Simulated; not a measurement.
Species: the fermium ion Fm3+. Configuration: [Rn] 5f9 6d1 7s0.5 7p0.5 (fractional occupations, a model configuration). All-electron calculation, scalar-relativistic Kohn-Sham, SCAN, spin-polarised, spherical densities, finite nucleus; open shells are filled with parallel spins first (spin-orbit coupling, left out, can overturn this in heavy ions); meta-GGA in the generalised Kohn-Sham scheme; Fermi nuclear charge, rms radius 5.89 fm (estimated from 0.836 A^(1/3) + 0.57 fm). Program: a radial shooting solver on a logarithmic mesh with Libxc functionals.

Normalised radial functions P(r) = r R(r), r in bohr:

r            5f up    7s up    7p up
0.0005029   0.0000   0.0267   0.0005
0.0006925   0.0000   0.0325   0.0008
0.0009461   0.0000   0.0391   0.0013
0.001303    0.0000   0.0464   0.0022
0.00178     0.0000   0.0538   0.0035
0.002451    0.0000   0.0609   0.0057
0.003349    0.0000   0.0658   0.0092
0.004611    0.0000   0.0666   0.0147
0.0063      0.0000   0.0602   0.0229
0.008676    0.0001   0.0428   0.0348
0.01185     0.0005   0.0125   0.0500
0.01632     0.0014  -0.0305   0.0674
0.0223      0.0041  -0.0742   0.0804
0.03071     0.0117  -0.0981   0.0781
0.04195     0.0307  -0.0721   0.0467
0.05777     0.0762   0.0161  -0.0202
0.07893     0.1657   0.1152  -0.0922
0.1087      0.3173   0.1200  -0.1044
0.1485      0.4934  -0.0282  -0.0055
0.2045      0.5854  -0.1833   0.1338
0.2794      0.4204  -0.0855   0.1193
0.3847     -0.0790   0.2009  -0.0953
0.5298     -0.7037   0.2095  -0.2222
0.7238     -1.0682  -0.1672  -0.0177
0.9968     -1.0083  -0.4047   0.3073
1.362      -0.6843  -0.0855   0.3065
1.875      -0.3370   0.4960  -0.1025
2.562      -0.1215   0.7254  -0.5351
3.528      -0.0275   0.5150  -0.6336
4.82       -0.0036   0.1899  -0.3708
6.638      -0.0002   0.0292  -0.1025
9.068      0.0000   0.0017  -0.0121

5f up: eigenvalue -49.210 eV, 1 radial node at r = 0.369 bohr, <r> = 0.998 bohr, 90 % of the charge inside 1.55 bohr. 7s up: eigenvalue -29.029 eV, 6 radial nodes at r = 0.0131, 0.0551, 0.142, 0.308, 0.640, 1.43 bohr, <r> = 2.75 bohr, 90 % of the charge inside 3.89 bohr. 7p up: eigenvalue -20.168 eV, 5 radial nodes at r = 0.0531, 0.150, 0.340, 0.736, 1.76 bohr, <r> = 3.43 bohr, 90 % of the charge inside 4.83 bohr.

Empty levels of this run are not shown, since the potential may be unsettled where no density lies.

Run time: the calculation behind this needed 0.46 s of wall time on one thread of Arm Neoverse N1. The host was shared, so the time is rough.
